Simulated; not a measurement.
The numbers below are computed, except where a source is named.
Mean radius of the outermost occupied orbital (bohr) across the periodic table, ions of charge +3 in their NIST ground configurations, period by period with the f blocks last; some elements are not shown. Code: a radial shooting solver on a logarithmic mesh with Libxc functionals. Model: Dirac Kohn-Sham, PBE, spin-unpolarised, spherical densities, finite nucleus; open shells fill j = l - 1/2 first; Fermi nuclear charge, rms radius of each element as measured or else 0.836 A^(1/3) + 0.57 fm.

B 0.326(1s)  C 1.28(2s)  N 1.10(2s)  O 0.977(2s)  F 0.877(2s)  Ne 0.795(2s)
Mg 0.671(2s)  Al 0.623(2s)  Si 1.85(3s)  P 1.67(3s)  S 1.66(3p)  Cl 1.51(3p)  Ar 1.40(3p)
K 1.30(3p)  Ca 1.21(3p)  Sc 1.13(3p)  Ti 1.26(3d)  V 1.18(3d)  Cr 1.11(3d)  Mn 1.04(3d)  Fe 0.991(3d)  Co 0.942(3d)  Ni 0.898(3d)  Cu 0.858(3d)  Zn 0.822(3d)  Ga 0.789(3d)  Ge 1.85(4s)  As 1.74(4s)  Se 1.87(4p)  Br 1.75(4p)  Kr 1.67(4p)
Rb 1.58(4p)  Sr 1.50(4p)  Zr 1.83(4d)  Nb 1.71(4d)  Mo 1.60(4d)  Tc 1.51(4d)  Ru 1.45(4d)  Rh 1.37(4d)  Pd 1.31(4d)  Ag 1.25(4d)  Cd 1.20(4d)  In 1.16(4d)  Sn 2.12(5s)  Sb 2.02(5s)  Te 2.18(5p)  I 2.07(5p)  Xe 2.03(5p)
Cs 1.94(5p)  Ba 1.86(5p)  Lu 1.40(5p)  Hf 1.92(5d)  Ta 1.82(5d)  W 1.74(5d)  Re 1.66(5d)  Os 1.63(5d)  Ir 1.57(5d)  Pt 1.51(5d)  Au 1.46(5d)  Hg 1.41(5d)  Tl 1.36(5d)  Pb 2.10(6s)  Bi 2.02(6s)  Po 2.21(6p)  At 2.12(6p)  Rn 2.23(6p)
Fr 2.14(6p)  Ra 2.06(6p)  Lr 1.56(6p)  Rf 2.71(7s)  Db 2.02(6d)  Sg 1.93(6d)  Bh 1.86(6d)  Hs 2.40(7s)
La 1.78(5p)  Ce 1.74(5p)  Pr 1.70(5p)  Nd 1.67(5p)  Pm 1.64(5p)  Sm 1.61(5p)  Eu 1.58(5p)  Gd 1.56(5p)  Tb 1.53(5p)  Dy 1.51(5p)  Ho 1.48(5p)  Er 1.46(5p)  Tm 1.44(5p)  Yb 1.42(5p)
Ac 1.98(6p)  Th 1.93(6p)  Pa 1.89(6p)  U 1.85(6p)  Np 1.81(6p)  Pu 1.78(6p)  Am 1.75(6p)  Cm 1.72(6p)  Bk 1.69(6p)  Cf 1.67(6p)  Es 1.64(6p)  Fm 1.62(6p)  Md 1.60(6p)  No 1.58(6p)

Run times: 102 timed runs behind this took 0.03 to 3.8 s of wall time each (median 0.15 s), on one thread (processor not recorded).
